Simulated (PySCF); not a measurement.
PySCF input (TPSSh/def2-TZVPD):

```python
from pyscf import gto, scf, dft

mol = gto.M(
    atom='''
    B     0.00000000    0.00000000    0.00000000
    H     0.00000000    0.00000000    1.17438077
    H    -0.00000000   -0.00000000   -1.17438077
    ''',
    basis='def2-tzvpd',
    charge=1,
    spin=0,
    verbose=4,
)

mf = dft.RKS(mol, xc='tpssh').density_fit(auxbasis='def2-universal-jkfit')
mf.grids.level = 3
mf.conv_tol = 1e-9
mf.max_cycle = 100
mf.max_memory = 1500
mf.kernel()
if not mf.converged:
    mf = mf.newton()
    mf.kernel(mf.make_rdm1())
mf.analyze()
```

Output:

```
PySCF version 2.14.0

[INPUT] verbose = 4
[INPUT] num. atoms = 3
[INPUT] num. electrons = 6
[INPUT] charge = 1
[INPUT] spin (= nelec alpha-beta = 2S) = 0
[INPUT] symmetry False subgroup None
[INPUT] Mole.unit = angstrom
[INPUT] Symbol           X                Y                Z      unit          X                Y                Z       unit  Magmom
[INPUT]  1 B      0.000000000000   0.000000000000   0.000000000000 AA    0.000000000000   0.000000000000   0.000000000000 Bohr   0.0
[INPUT]  2 H      0.000000000000   0.000000000000   1.174380770000 AA    0.000000000000   0.000000000000   2.219258021256 Bohr   0.0
[INPUT]  3 H      0.000000000000   0.000000000000  -1.174380770000 AA    0.000000000000   0.000000000000  -2.219258021256 Bohr   0.0

nuclear repulsion = 4.73131105055475
number of shells = 23
number of NR pGTOs = 74
number of NR cGTOs = 55
basis = def2-tzvpd
ecp = {}

******** <class 'pyscf.df.df_jk.DFRKS'> ********
method = DFRKS
initial guess = minao
damping factor = 0
level_shift factor = 0
DIIS = <class 'pyscf.scf.diis.CDIIS'>
diis_start_cycle = 1
diis_space = 8
diis_damp = 0
SCF conv_tol = 1e-09
SCF conv_tol_grad = None
SCF max_cycles = 100
direct_scf = False
XC library pyscf.dft.libxc version 7.1.2
    S. Lehtola, C. Steigemann, M. J. T. Oliveira, and M. A. L. Marques,  SoftwareX 7, 1–5 (2018)
XC functionals = tpssh
    V. N. Staroverov, G. E. Scuseria, J. Tao, and J. P. Perdew,  J. Chem. Phys. 119, 12129 (2003)
radial grids:
    Treutler-Ahlrichs [JCP 102, 346 (1995); DOI:10.1063/1.469408] (M4) radial grids

becke partition: Becke, JCP 88, 2547 (1988); DOI:10.1063/1.454033
pruning grids: <function nwchem_prune>
grids dens level: 3
symmetrized grids: False
atomic radii adjust function: <function treutler_atomic_radii_adjust>
small_rho_cutoff = 0
Set gradient conv threshold to 3.16228e-05
Initial guess from minao.
tot grids = 33664
******** <class 'pyscf.df.df.DF'> ********
auxbasis = def2-universal-jkfit
init E= -25.7933313209038
  HOMO = -0.415669628798989  LUMO = -0.126384694046269  gap/eV = 7.87184
cycle= 1 E= -25.6225874388798  delta_E= 0.171  |g|= 0.224  |ddm|= 0.996
  HOMO = -0.768978133677059  LUMO = -0.45973804327569  gap/eV = 8.41485
cycle= 2 E= -25.6410736479021  delta_E= -0.0185  |g|= 0.0926  |ddm|= 0.455
  HOMO = -0.734453423236042  LUMO = -0.411995836117896  gap/eV = 8.77452
cycle= 3 E= -25.6439477923427  delta_E= -0.00287  |g|= 0.00313  |ddm|= 0.108
  HOMO = -0.731625705254288  LUMO = -0.40965847912669  gap/eV = 8.76117
cycle= 4 E= -25.6439501036497  delta_E= -2.31e-06  |g|= 0.000229  |ddm|= 0.00821
  HOMO = -0.731848715745032  LUMO = -0.409756231935483  gap/eV = 8.76458
cycle= 5 E= -25.6439501257067  delta_E= -2.21e-08  |g|= 2.85e-05  |ddm|= 0.00131
  HOMO = -0.731844695278324  LUMO = -0.409757957477453  gap/eV = 8.76443
cycle= 6 E= -25.6439501259432  delta_E= -2.37e-10  |g|= 1.73e-06  |ddm|= 5.02e-05
  HOMO = -0.731846432964931  LUMO = -0.409758633183174  gap/eV = 8.76446
Extra cycle  E= -25.6439501259442  delta_E= -1.01e-12  |g|= 3.09e-07  |ddm|= 1.66e-06
converged SCF energy = -25.6439501259442
**** SCF Summaries ****
Total Energy =                         -25.643950125944215
Nuclear Repulsion Energy =               4.731311050554754
One-electron Energy =                  -40.531316654055360
Two-electron Energy =                   10.156055477556389
Two-electron Coulomb Energy =           14.622653692180723
DFT Exchange-Correlation Energy =       -4.466598214624333
HOMO-LUMO gap [eV] =                     8.764455452193852
**** MO energy ****
MO #1   energy= -7.1619587034842   occ= 2
MO #2   energy= -0.824370113147035 occ= 2
MO #3   energy= -0.731846432964931 occ= 2
MO #4   energy= -0.409758633183174 occ= 0
MO #5   energy= -0.40975863318314  occ= 0
MO #6   energy= -0.203193809269273 occ= 0
MO #7   energy= -0.152967218283298 occ= 0
MO #8   energy= -0.115398091412416 occ= 0
MO #9   energy= -0.0776850714739378 occ= 0
MO #10  energy= -0.0776850714739243 occ= 0
MO #11  energy= -0.0630280445181879 occ= 0
MO #12  energy= -0.0630280445181792 occ= 0
MO #13  energy= -0.051735732632249 occ= 0
MO #14  energy= -0.0517353339226741 occ= 0
MO #15  energy= 0.00345089863134646 occ= 0
MO #16  energy= 0.015302981466716  occ= 0
MO #17  energy= 0.0586357662663204 occ= 0
MO #18  energy= 0.0987976780514123 occ= 0
MO #19  energy= 0.0987976780514202 occ= 0
MO #20  energy= 0.104988819488751  occ= 0
MO #21  energy= 0.104988819488764  occ= 0
MO #22  energy= 0.148464741697216  occ= 0
MO #23  energy= 0.239417810504378  occ= 0
MO #24  energy= 0.263707523656383  occ= 0
MO #25  energy= 0.263708546627713  occ= 0
MO #26  energy= 0.333643040078522  occ= 0
MO #27  energy= 0.400239180685285  occ= 0
MO #28  energy= 0.400239180685307  occ= 0
MO #29  energy= 0.413144891729152  occ= 0
MO #30  energy= 0.608522180720367  occ= 0
MO #31  energy= 0.60852218072037   occ= 0
MO #32  energy= 0.659062972643417  occ= 0
MO #33  energy= 0.781973064353384  occ= 0
MO #34  energy= 0.933973829910258  occ= 0
MO #35  energy= 1.21564746075609   occ= 0
MO #36  energy= 1.2156474607561    occ= 0
MO #37  energy= 1.35613053161545   occ= 0
MO #38  energy= 1.35613208045374   occ= 0
MO #39  energy= 1.38669726022326   occ= 0
MO #40  energy= 1.38669726022328   occ= 0
MO #41  energy= 1.49357137752921   occ= 0
MO #42  energy= 1.51963316586227   occ= 0
MO #43  energy= 1.51963316586227   occ= 0
MO #44  energy= 1.55284171630865   occ= 0
MO #45  energy= 1.55285326244633   occ= 0
MO #46  energy= 1.62223433768817   occ= 0
MO #47  energy= 1.89327514434087   occ= 0
MO #48  energy= 1.89327514434088   occ= 0
MO #49  energy= 2.37848393950341   occ= 0
MO #50  energy= 2.45221414536944   occ= 0
MO #51  energy= 2.45221414536944   occ= 0
MO #52  energy= 2.85988101205064   occ= 0
MO #53  energy= 3.35880471940134   occ= 0
MO #54  energy= 3.4748105013765    occ= 0
MO #55  energy= 13.8055606563314   occ= 0
 ** Mulliken pop on meta-lowdin orthogonal AOs  **
 ** Mulliken pop  **
pop of  0 B 1s            1.99989
pop of  0 B 2s            1.11645
pop of  0 B 3s            0.01544
pop of  0 B 4s            0.00027
pop of  0 B 5s            0.00004
pop of  0 B 6s            0.00008
pop of  0 B 2px           0.00000
pop of  0 B 2py           0.00000
pop of  0 B 2pz           1.14540
pop of  0 B 3px           0.00000
pop of  0 B 3py           0.00000
pop of  0 B 3pz           0.02677
pop of  0 B 4px           0.00000
pop of  0 B 4py           0.00000
pop of  0 B 4pz           0.00077
pop of  0 B 3dxy          0.00000
pop of  0 B 3dyz          0.00000
pop of  0 B 3dz^2         0.00409
pop of  0 B 3dxz          0.00000
pop of  0 B 3dx2-y2       0.00000
pop of  0 B 4dxy          0.00000
pop of  0 B 4dyz          0.00000
pop of  0 B 4dz^2         0.00071
pop of  0 B 4dxz          0.00000
pop of  0 B 4dx2-y2       0.00000
pop of  0 B 5dxy          0.00000
pop of  0 B 5dyz          0.00000
pop of  0 B 5dz^2         0.00031
pop of  0 B 5dxz          0.00000
pop of  0 B 5dx2-y2       0.00000
pop of  0 B 4f-3          0.00000
pop of  0 B 4f-2          0.00000
pop of  0 B 4f-1          0.00000
pop of  0 B 4f+0          0.00442
pop of  0 B 4f+1          0.00000
pop of  0 B 4f+2          0.00000
pop of  0 B 4f+3          0.00000
pop of  1 H 1s            0.81445
pop of  1 H 2s            0.01964
pop of  1 H 3s            0.00384
pop of  1 H 2px           0.00000
pop of  1 H 2py           0.00000
pop of  1 H 2pz           0.00381
pop of  1 H 3px           0.00000
pop of  1 H 3py           0.00000
pop of  1 H 3pz           0.00093
pop of  2 H 1s            0.81445
pop of  2 H 2s            0.01964
pop of  2 H 3s            0.00384
pop of  2 H 2px           0.00000
pop of  2 H 2py           0.00000
pop of  2 H 2pz           0.00381
pop of  2 H 3px           0.00000
pop of  2 H 3py           0.00000
pop of  2 H 3pz           0.00093
 ** Mulliken atomic charges  **
charge of    0B =      0.68535
charge of    1H =      0.15732
charge of    2H =      0.15732

WARN: System has nonzero charge 1; the dipole moment is origin-dependent.
Location of origin: [0. 0. 0.]

Dipole moment(X, Y, Z, Debye):  0.00000,  0.00000,  0.00000
```
